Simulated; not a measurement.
All-electron atom: No VIII in [Rn] 5f9. All-electron calculation, Dirac Kohn-Sham, PBE, spin-unpolarised, spherical densities, finite nucleus; open shells fill j = l - 1/2 first; Fermi nuclear charge, rms radius 5.9 fm (estimated from 0.836 A^(1/3) + 0.57 fm). Program: a radial shooting solver on a logarithmic mesh with Libxc functionals.

Normalised radial functions P(r) = r R(r) (large component), r in bohr:

```
   r/bohr * 5d5/2, o 6s1/2, + 6p3/2 (the largest magnitude, 1.35, reaches the edge; | marks zero, & curves that meet)
 0.001612                             &  o
 0.002167                             &  o
 0.002913                             &  o
 0.003917                             &  o
 0.005266                             *+ o
  0.00708                             *+ o
 0.009519                             * &
   0.0128                             o* +
  0.01721                           o |* +
  0.02313                         o   | * +
   0.0311                        o    |   &
  0.04182                          o  |  +   *
  0.05622                             +o        *
  0.07559                         +   |     o     *
   0.1016                       +     |     o  *
   0.1366                           + &
   0.1837                  *  o       |   +
    0.247             *        o      |       +
   0.3321                       *     |+   o
   0.4465                    +        |            &
   0.6002                   +         |   o                      *
    0.807              o              |   +                    *
    1.085      o                      |            *    +
    1.459             o               |   *               +
    1.961                       o     |*          +
    2.637                            o*   +
    3.545                             &+
    4.766                             &
```

5d5/2: eigenvalue -251.36 eV, 2 radial nodes at r = 0.138, 0.368 bohr, <r> = 0.717 bohr, 90 % of the charge inside 1.04 bohr. 6s1/2: eigenvalue -164.15 eV, 5 radial nodes at r = 0.0126, 0.0534, 0.138, 0.301, 0.635 bohr, <r> = 1.14 bohr, 90 % of the charge inside 1.59 bohr. 6p3/2: eigenvalue -113.68 eV, 4 radial nodes at r = 0.0547, 0.153, 0.343, 0.751 bohr, <r> = 1.41 bohr, 90 % of the charge inside 1.98 bohr.

The run behind this took 0.21 s (wall time) on one thread (processor not recorded).
